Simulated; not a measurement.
Reactions of C₂H₆GeO₂, SMILES `O=C(O)[CH2][GeH3]`.

Computed with an electronic-structure code on PBE0-D4/def2-TZVP structures; ΔE is electronic, products minus reactants. CCSD(T)/CBS is the MP2 limit (def2-TZVPP, def2-QZVPP) plus CCSD(T) − MP2 in def2-TZVPP, frozen cores. This one scheme is used for every species. DFT in def2-TZVPP. For Ga, Ge, Se outer-core shells are correlated without core-valence functions, which leaves a few kJ/mol of doubt a bond. Scalar relativity is left out up to krypton. Each species was taken in one conformer, which may not be the lowest.

```
                                                                            reaction  CCSD(T)/CBS(def2) (kJ/mol)
                     `O=C(O)[CH2][GeH3]` + `[SiH3]S` → `[SiH3]S[CH2][GeH3]` + `O=CO`                          46
                         `O=C(O)[CH2][GeH3]` + `OPO` → `O[P](O)[GeH3]` + acetic acid                         -13
                 `O=C(O)[CH2][GeH3]` + `O[SiH2]O` → `O[SiH2][O][GeH3]` + acetic acid                           ?
`O=C(O)[CH2][GeH3]` + `[CH3][Al]([OH])[F]` → `[CH3][Al]([F])[O][GeH3]` + acetic acid                         -44
                        `O=C(O)[CH2][GeH3]` + `C[SeH]` → `C[Se][GeH3]` + acetic acid                         -68
                       `O=C(O)[CH2][GeH3]` + `CCCC` → `CCC(C)C(=O)O` + `[CH3][GeH3]`                           ?
  `O=C(O)[CH2][GeH3]` + `[CH2]1[CH2][GaH]1` → `[GeH3][CH]1[CH2][GaH]1` + acetic acid                         -59
```

Fill in the missing values. (Estimate.)

The program gave: `O=C(O)[CH2][GeH3]` + `O[SiH2]O` → `O[SiH2][O][GeH3]` + acetic acid: -45.7 kJ/mol; `O=C(O)[CH2][GeH3]` + `CCCC` → `CCC(C)C(=O)O` + `[CH3][GeH3]`: -4.9 kJ/mol.

Largest T1 diagnostic: 0.016, for `O=CO`.

Wall times of runs on species here (5 to 17 atoms): PBE0-D4/def2-TZVPP single point (18 runs), 0.9 to 5 s each on 2 to 4 threads, plus one NVIDIA H100 GPU for one of the runs; CCSD(T)/def2-QZVPP single point, 8 min on 2 threads. They ran on various AMD EPYC, Arm Neoverse and Intel Xeon processors (where recorded). Some hosts and some GPUs were shared, so the times are rough. The program was a development build.
